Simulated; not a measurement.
The numbers below are computed, except where a source is named.
Problem. Level of theory: non-relativistic Kohn-Sham, exchange-only LDA, spin-unpolarised, spherical densities, point nucleus (a radial shooting solver on a logarithmic mesh with Libxc functionals). Response by self-consistent Sternheimer equations with the Hartree and adiabatic exchange-only LDA kernel. For heavy and open-shell atoms this level of theory can miss by tens of per cent. Rank Tm+, O+, Au, Cm3+, No+, Ne2+, Mg, Zr, Al+ (NIST ground configurations) by static dipole polarisability, largest first.

Solution. Zr 128.0, No+ 98.34, Tm+ 79.27, Mg 77.81, Au 60.18, Al+ 24.09, Cm3+ 8.217, O+ 2.718, Ne2+ 0.8825 bohr^3.

Timing: 9 timed runs behind this needed 0.12 to 2.6 s of wall time each (median 0.68 s), on one thread (processor not recorded).
